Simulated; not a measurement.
Isomers of Hf$_{2}$C$_{2}$ (singlet), relaxed with B3LYP-D4/def2-TZVP; total energies from the program at PBE0-D4/def2-TZVP.

```tsv
isomer	description	energy (Eh)
A	point group D2h; 4 × C–Hf 1.99 Å; 1 × Hf–Hf 2.86 Å	-171.89633
B	point group C2v; 4 × C–Hf 2.02 Å; 1 × Hf–Hf 2.85 Å	-171.90468
```

In the def2 sets Hf takes a core potential; there is no spin–orbit coupling.

The isomers come from a short search, and lower ones may exist.

Question: Work out the relative energies (1 Eh = 2625.5 kJ/mol) and the Boltzmann populations at 298 K from electronic energies alone (R = 8.314 J/mol/K).

Answer: ΔE: A 21.9, B 0.0 kJ/mol. RT = 2.48 kJ/mol. Factors exp(−ΔE/RT): A 0.000146, B 1; sum 1.000. Populations: A 0.0 %, B 100.0 %. Zero-point energy, vibrational entropy and symmetry numbers are left out and can shift these; an error of 4 kJ/mol changes a ratio by a factor of 5.0. Over the other density-functional and correlated levels in def2 sets, the gap between B and A ranges from 12 to 51 kJ/mol.

Run times: of two timed runs behind this (PBE0-D4/def2-TZVP single point; inputs of 4 atoms), the shorter needed 2.7 s of wall time and the longer 3.8 s, on 4 threads of Arm Neoverse N1. The hosts were shared with other jobs. The program was a development build.
